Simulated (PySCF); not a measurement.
Screening by computed properties: pick the candidate that meets the target.

Species are written as SMILES; each is one conformer at its optimised geometry, gas phase, non-relativistic unless stated. Electronic properties by PySCF.

The conformers computed, where there is a choice (atom-mapped SMILES and torsion angles):
- `[CH2+:1][C:2]=[CH:3][C@@H:4]([CH3:5])[CH:6]([F:7])[F:8]`: C2–C3–C4–C5 179°, C3–C4–C6–F7 48°
- `[O:1]=[CH:2][C+:3]=[C:4][SiH2:5][NH:6][CH2:7][SiH3:8]`: C4–Si5–N6–C7 -78°, Si5–N6–C7–Si8 90°
- `[CH2+:1][C:2]([F:3])/[CH:4]=[C:5](\[CH3:6])[CH2:7][F:8]`: C1–C2–C4–C5 179°, C4–C5–C7–F8 -1°
- `[CH2:1][c:2]1[cH:3][cH:4][c:5]([CH:6]=[CH2:7])[s:8]1`: C4–C5–C6–C7 -179°

(1) Wanted: isotropic g value above 2.0036 (unrestricted B3LYP/pcH-1, mean-field spin–orbit) and smallest rotational constant below 0.96 GHz (GFN2-xTB), at GFN2-xTB geometries. Which candidate meets both?
A. `O=C[C+]=[C][SiH2]NC[SiH3]` [radical]
B. `[CH2]c1ccc(C=C)s1` [radical]
C. `[CH2+][C]=C[C@@H](C)C(F)F` [radical]
D. `C[C@H]1C=C[CH]S1(=O)=O` [radical]
E. `[CH2+][C](/C=C(/CF)C)F` [radical]

Answers

(1) A. Computed values:
| species | isotropic g value | smallest rotational constant |
| --- | --- | --- |
| C[C@H]1C=C[CH]S1(=O)=O [radical] | 2.00228 | 1.464 GHz |
| [CH2+][C](/C=C(/CF)C)F [radical] | 2.00284 | 0.930 GHz |
| [CH2+][C]=C[C@@H](C)C(F)F [radical] | 2.00303 | 1.060 GHz |
| [CH2]c1ccc(C=C)s1 [radical] | 2.00313 | 1.000 GHz |
| O=C[C+]=[C][SiH2]NC[SiH3] [radical] | 2.00405 | 0.597 GHz |

Cost: 5 timed runs behind this (inputs of 15 to 17 atoms) took 71 s to 2 min of wall time each (median 1.8 min), on one thread of Arm Neoverse V1 or Arm Neoverse V2. The hosts were shared with other jobs.
